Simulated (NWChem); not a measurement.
```json
[
 {"": "A", "SMILES": "[SiH2]1O[SiH2]N1", "formula": "Si2NH5O", "geometry optimised at": "PBE-D3(BJ)/def2-SVP"},
 {"": "B", "SMILES": "[SiH3]B(Cl)Cl", "formula": "BSiH3Cl2", "geometry optimised at": "PBE0/def2-SVP"},
 {"": "C", "SMILES": "O[C@@H]([SiH3])C", "formula": "C2H8OSi", "geometry optimised at": "PBE0/def2-SVP"},
 {"": "D", "SMILES": "ClI", "formula": "ICl", "geometry optimised at": "PBE-D3(BJ)/def2-SVP"}
]
```

Problem. Rank by dipole moment, lowest first, as NWChem gives it at PBE0/def2-SVP; def2 core potentials past Kr. Flexible species stand in one conformer each, which need not be the lowest.

Solution. B (0.22 D), C (1.19 D), D (1.44 D), A (2.26 D)
